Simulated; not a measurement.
`CCCCC=O` + `B[SeH]` → `B[Se]C=O` + `CCCC`  (substitution at a C–C bond)

Calculated with an electronic-structure code (gas phase, PBE0-D4/def2-TZVP geometries, no zero-point term in ΔE). CCSD(T)/CBS adds triple-zeta CCSD(T) − MP2 to the extrapolated MP2 energy (def2 sets, frozen cores). DFT in def2-TZVPP. For Se outer-core shells are correlated without core-valence functions, which leaves a few kJ/mol of doubt a bond. Scalar relativity is left out up to krypton. One conformer a species, not always the lowest.

```json
{"level": "PBE-D4", "ΔE (kJ/mol)": "-19.7", "difference from CCSD(T)/CBS": "-13.9"}
{"level": "PBE0-D4", "ΔE (kJ/mol)": "-9.3", "difference from CCSD(T)/CBS": "-3.5"}
{"level": "ωB97M-V", "ΔE (kJ/mol)": "-2.6", "difference from CCSD(T)/CBS": "3.2"}
{"level": "B2PLYP", "ΔE (kJ/mol)": "-13.1", "difference from CCSD(T)/CBS": "-7.3"}
{"level": "PBE", "ΔE (kJ/mol)": "-21.8", "difference from CCSD(T)/CBS": "-16.0"}
{"level": "PBE0", "ΔE (kJ/mol)": "-11.3", "difference from CCSD(T)/CBS": "-5.5"}
{"level": "CCSD(T)/def2-TZVPP", "ΔE (kJ/mol)": "-5.4", "difference from CCSD(T)/CBS": "0.4"}
{"level": "MP2/def2-QZVPP", "ΔE (kJ/mol)": "-10.1", "difference from CCSD(T)/CBS": "-4.3"}
{"level": "HF/CBS(def2)", "ΔE (kJ/mol)": "5.9", "difference from CCSD(T)/CBS": "11.7"}
{"level": "CCSD/CBS(def2)", "ΔE (kJ/mol)": "-1.4", "difference from CCSD(T)/CBS": "4.4"}
{"level": "CCSD(T)/CBS", "ΔE (kJ/mol)": "-5.8", "difference from CCSD(T)/CBS": "0"}
```

Largest T1 diagnostic among the species: 0.016.

From PBE to PBE0 (25 % exact exchange), in def2-TZVPP and without D4, ΔE moves by +10.4 kJ/mol. In def2-TZVPP, CCSD(T) changes the Hartree–Fock value by −11.7 kJ/mol (the triples alone add −4.3 kJ/mol) and MP2 changes it by −16.1 kJ/mol.

CCSD(T)/CBS has its own doubt, a few kJ/mol and more with outer-core shells, so smaller differences from it don't rank the levels.

Wall times of runs on species here (5 to 16 atoms): PBE-D4/def2-TZVPP single point (4 runs), 1.3 to 15 s each on 2 threads, plus one NVIDIA H100 GPU for one of the runs; CCSD(T)/def2-TZVPP single point (4 runs), 4.7 s to 2 min each on 2 threads, plus one NVIDIA H100 GPU for 2 of the runs; wB97M-V/def2-TZVPP single point (4 runs), 6 to 15 s each on 2 threads, plus one NVIDIA H100 GPU for one of the runs; CCSD(T)/def2-QZVPP single point, 3.2 min on 2 threads. They ran on AMD EPYC 7R13 or Arm Neoverse V1 (where recorded). Some hosts and some GPUs were shared, and the program was a development build.
